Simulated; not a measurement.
Geometry (Å), basis def2-TZVPD:
```xyz
15

C      2.38827     0.46351    -0.51739
C      1.48486    -0.10275     0.59429
C      0.09551     0.45400     0.60777
C     -0.95027    -0.19946    -0.01579
O     -0.89942    -1.30969    -0.63385
C     -2.33250     0.46932     0.04164
H      2.49073     1.54935    -0.42007
H      1.93924     0.26056    -1.49193
H      3.39699     0.02483    -0.50109
H      1.40911    -1.18565     0.44826
H      1.99110     0.05755     1.55931
H     -0.07750     1.41242     1.08781
H     -2.69162     0.64822    -0.97778
H     -2.33166     1.41703     0.58919
H     -3.04627    -0.21448     0.51404
```

Output of a run of the program:

```
WARN dft: RAYON_NUM_THREADS=12 ignored (pool sized by the plan → 12); use --threads N
Functional definition: wB97M-V
integrals: 0.35 GiB planned
1513 factors; their error is unknown
integrals: 0.40 GiB planned
602 factors; integrals over basis functions are off by at most 1.5e-5 eV
0.50 GiB of the device are held for the grids
2.01 GiB of device memory are held for the factors and their scratch space
mean field: 2.47 GiB planned
mean field evaluation 1: about -7373.9277 eV, gradient 4.7e1 eV
mean field evaluation 2: about -7374.9149 eV, gradient 4.6e1 eV
mean field evaluation 4: about -7378.6030 eV, gradient 2.8e0 eV
mean field evaluation 8: about -7378.6356 eV, gradient 5.3e-2 eV
mean field evaluation 16: about -7378.5970 eV, gradient 3.2e-4 eV
mean field -7378.59695471 eV, -271.1584366930 hartree, gradient 5.5e-5 eV, S^2 0.000000; 0 other end points of the search recorded, 0 dependent functions left out
the calculation of the forces begins
reference -7378.59703587 eV, -271.1584396757 hartree; 24, 24 occupied and 282, 282 virtual orbitals, 1513 factors
Total energy: -7378.59703587 eV, -271.1584396757 hartree
Atom 0 at     2.388267     0.463515    -0.517394 Å, force    -0.017173    -0.023580     0.048285 eV/Å
Atom 1 at     1.484860    -0.102751     0.594286 Å, force     0.126120    -0.041151    -0.050057 eV/Å
Atom 2 at     0.095512     0.454003     0.607769 Å, force    -0.107714    -0.034509    -0.079091 eV/Å
Atom 3 at    -0.950271    -0.199464    -0.015787 Å, force     0.012627     0.140784     0.092447 eV/Å
Atom 4 at    -0.899421    -1.309694    -0.633854 Å, force     0.010759     0.010912     0.000901 eV/Å
Atom 5 at    -2.332496     0.469317     0.041643 Å, force    -0.003733    -0.019462    -0.019084 eV/Å
Atom 6 at     2.490731     1.549355    -0.420074 Å, force    -0.010586    -0.026863     0.005322 eV/Å
Atom 7 at     1.939238     0.260564    -1.491929 Å, force    -0.003307     0.000083     0.013274 eV/Å
Atom 8 at     3.396993     0.024825    -0.501092 Å, force    -0.067946     0.019884     0.004558 eV/Å
Atom 9 at     1.409111    -1.185645     0.448264 Å, force     0.006490     0.016558     0.012398 eV/Å
Atom 10 at     1.991104     0.057548     1.559313 Å, force    -0.037297    -0.006085    -0.037328 eV/Å
Atom 11 at    -0.077495     1.412415     1.087808 Å, force    -0.036722     0.008793     0.001848 eV/Å
Atom 12 at    -2.691619     0.648225    -0.977781 Å, force     0.039741    -0.017717     0.036282 eV/Å
Atom 13 at    -2.331656     1.417031     0.589186 Å, force     0.035203    -0.040579    -0.015287 eV/Å
Atom 14 at    -3.046272    -0.214484     0.514037 Å, force     0.053539     0.012932    -0.014469 eV/Å
Dipole moment:     0.351157     0.550019     0.193744 e Å
```

Question: Write an input that produces this run.

Answer: One answer among several that fit: 
Input:
```yaml
crystal:
  periodic: [false, false, false]
  atoms:
    - {symbol: C, position_ang: [2.38826671, 0.46351488, -0.51739442]}
    - {symbol: C, position_ang: [1.48485984, -0.10275107, 0.59428643]}
    - {symbol: C, position_ang: [0.09551236, 0.45400259, 0.60776908]}
    - {symbol: C, position_ang: [-0.95027111, -0.19946429, -0.01578725]}
    - {symbol: O, position_ang: [-0.89942077, -1.30969404, -0.63385421]}
    - {symbol: C, position_ang: [-2.33249594, 0.46931740, 0.04164282]}
    - {symbol: H, position_ang: [2.49073128, 1.54935485, -0.42007409]}
    - {symbol: H, position_ang: [1.93923782, 0.26056424, -1.49192857]}
    - {symbol: H, position_ang: [3.39699305, 0.02482543, -0.50109178]}
    - {symbol: H, position_ang: [1.40911074, -1.18564536, 0.44826363]}
    - {symbol: H, position_ang: [1.99110424, 0.05754846, 1.55931309]}
    - {symbol: H, position_ang: [-0.07749514, 1.41241543, 1.08780816]}
    - {symbol: H, position_ang: [-2.69161929, 0.64822464, -0.97778053]}
    - {symbol: H, position_ang: [-2.33165615, 1.41703109, 0.58918643]}
    - {symbol: H, position_ang: [-3.04627170, -0.21448359, 0.51403735]}
basis:
  gaussian:
    orbitals: def2-TZVPD
hamiltonian:
  xc: {name: wB97M-V}
total_charge: -1
output: {forces: true}
```
